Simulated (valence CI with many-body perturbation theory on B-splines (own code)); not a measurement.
**Mt70+: E2, M1 decay**

Calculated by valence CI with perturbative core correlation (CI+MBPT): three valence electrons over a frozen Dirac-Fock core [Kr], radial functions for each j: 9 s, 9 p, 10 d, 8 f, 5 g, 3 h, 1 i, with the one-electron correlation potential Σ1, the two-electron term Σ2, the three-electron term Σ3, Breit, model QED; selected CI, second order for the rest (own B-spline code, finite nucleus).

No measured spectrum was set against this ion. As an estimate, large intervals hold to a few tenths of a per cent, small ones and those within an open d or f shell to about a per cent. The list stops below the first excitations out of the core. Only levels of the ground parity were solved; by the run's estimate the other parity begins above the list, which can be wrong where configurations are misplaced.

Lines 1 to 9 of 9 in falling wavelength, among levels below 240.35 eV, chosen from the decays that carry over 1 % of a level's rate. Wavelengths and rates use the calculated energies. Electric multipoles are in the length gauge, E1 and E2 with the static RPA response of the core. Weak lines are less certain than strong ones. Lines between different terms over intervals too small for the method are left out, as are lines whose strength nearly cancels. The highest levels of a list are the least certain. Branching is blank where the lifetime is uncertain.

Levels are named by their leading jj configuration (3d3/2^4 stands for four electrons in 3d with j = 3/2), which in mixed levels can hold well under half, so a name can repeat and another be missing. Letters in brackets count levels of one name in rising energy.

| λ vac (Å) | Upper | Lower | Type | A (s⁻¹) | Branch % |
| --- | --- | --- | --- | --- | --- |
| 1817 | (4d3/2^2 4d5/2) J=9/2 | (4d3/2^2 4d5/2) J=5/2 [a] | E2 | 1.84e-04 |  |
| 1679 | (4d3/2^2 4d5/2) J=7/2 | (4d3/2^2 4d5/2) J=5/2 [a] | M1 | 1.88e+03 | 3.8 |
| 92.61 | (4d3/2^2 4d5/2) J=5/2 [a] | (4d3/2^3) J=3/2 | M1 | 2.61e+07 | 100.0 |
| 90.22 | (4d3/2^2 4d5/2) J=3/2 | (4d3/2^3) J=3/2 | M1 | 2.02e+07 | 99.9 |
| 87.77 | (4d3/2^2 4d5/2) J=7/2 | (4d3/2^3) J=3/2 | E2 | 4.73e+04 | 96.2 |
| 87.76 | (4d3/2^2 4d5/2) J=1/2 | (4d3/2^3) J=3/2 | M1 | 7.36e+06 | 98.5 |
| 87.76 | (4d3/2^2 4d5/2) J=1/2 | (4d3/2^3) J=3/2 | E2 | 1.10e+05 | 1.5 |
| 78.53 | (4d3/2^2 4d5/2) J=5/2 [b] | (4d3/2^3) J=3/2 | M1 | 1.44e+06 | 96.3 |
| 78.53 | (4d3/2^2 4d5/2) J=5/2 [b] | (4d3/2^3) J=3/2 | E2 | 4.27e+04 | 2.8 |

Cost: the run behind this took 56 s of wall time on one thread of Arm Neoverse V1. The host was shared with other jobs, which can slow a run.
